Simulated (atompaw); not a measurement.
# arsenic (As) PAW (atompaw): all-electron and pseudo phase curves

- Element: As
- Generator: atompaw 4.2.0.5
- Type: PAW
- Functional: LDA (PW92)
- Relativity: scalar-relativistic
- Frozen core: [Ar]
- Valence charge: 15
- Reference configuration: 3d10 4s2 4p3
- Partial waves: 4s (bound); 4s channel at 2.75 Ry; 4p (bound); 4p channel at 0.45 Ry; 3d (bound); 3d channel at -2.25 Ry
- Local potential: ultrasoft scheme with l = 3 at 0.5 Ry, radius 1.65 bohr
- Core correction: smooth core density matched at 1.85 bohr
- Augmentation charge: besselshape compensation charge, radius 2.20 bohr; PAW radius 2.25 bohr; waves and projectors: bloechl

The phase is arctan(r·u′/u) with u = r·R(r), unwrapped; energies in Ry, scanned from -5 to 5 Ry. A pole is an energy at which the radial function vanishes at the test radius. The pseudo phase is shifted by a multiple of π to meet the all-electron one at the reference energy, and phase errors are pseudo minus all-electron; the curves can meet again beyond the range given. Levels narrower than the energy grid can be missing from the lists of poles.

Task: For each channel, where are the poles, and over which energies does the pseudopotential scatter like the atom?

Result:

```
channel  radius (bohr)  reference energy (Ry)  poles, all-electron  poles, pseudo  unbroken range about the reference energy with phases within 0.05 rad  phase error 1 Ry above the reference energy (rad)
      s           2.25                  -1.08                 0.34           0.34                                                              below 4.3                                             -0.000
      p           2.25                  -0.39                 1.71           1.75                                                              below 4.0                                             -0.001
      d           2.25                  -3.01          -2.97, 4.10          -2.97                                                              below 0.6                                             +0.000
```

Phases in the p channel:

```json
{"E (Ry)": "-5.00", "all-electron": "1.350", "pseudo": "1.348"}
{"E (Ry)": "-4.52", "all-electron": "1.335", "pseudo": "1.333"}
{"E (Ry)": "-4.04", "all-electron": "1.317", "pseudo": "1.315"}
{"E (Ry)": "-3.56", "all-electron": "1.294", "pseudo": "1.292"}
{"E (Ry)": "-3.08", "all-electron": "1.263", "pseudo": "1.261"}
{"E (Ry)": "-2.60", "all-electron": "1.221", "pseudo": "1.218"}
{"E (Ry)": "-2.12", "all-electron": "1.156", "pseudo": "1.154"}
{"E (Ry)": "-1.64", "all-electron": "1.047", "pseudo": "1.045"}
{"E (Ry)": "-1.16", "all-electron": "0.823", "pseudo": "0.821"}
{"E (Ry)": "-0.68", "all-electron": "0.243", "pseudo": "0.242"}
{"E (Ry)": "-0.20", "all-electron": "-0.724", "pseudo": "-0.724"}
{"E (Ry)": "0.28", "all-electron": "-1.205", "pseudo": "-1.205"}
{"E (Ry)": "0.76", "all-electron": "-1.401", "pseudo": "-1.399"}
{"E (Ry)": "1.24", "all-electron": "-1.504", "pseudo": "-1.502"}
{"E (Ry)": "1.72", "all-electron": "-1.572", "pseudo": "-1.567"}
{"E (Ry)": "2.20", "all-electron": "-1.623", "pseudo": "-1.615"}
{"E (Ry)": "2.68", "all-electron": "-1.669", "pseudo": "-1.655"}
{"E (Ry)": "3.16", "all-electron": "-1.713", "pseudo": "-1.692"}
{"E (Ry)": "3.64", "all-electron": "-1.762", "pseudo": "-1.728"}
{"E (Ry)": "4.12", "all-electron": "-1.823", "pseudo": "-1.766"}
{"E (Ry)": "4.60", "all-electron": "-1.908", "pseudo": "-1.810"}
```

The atompaw run behind this took 12 s of wall time on one thread (processor not recorded).
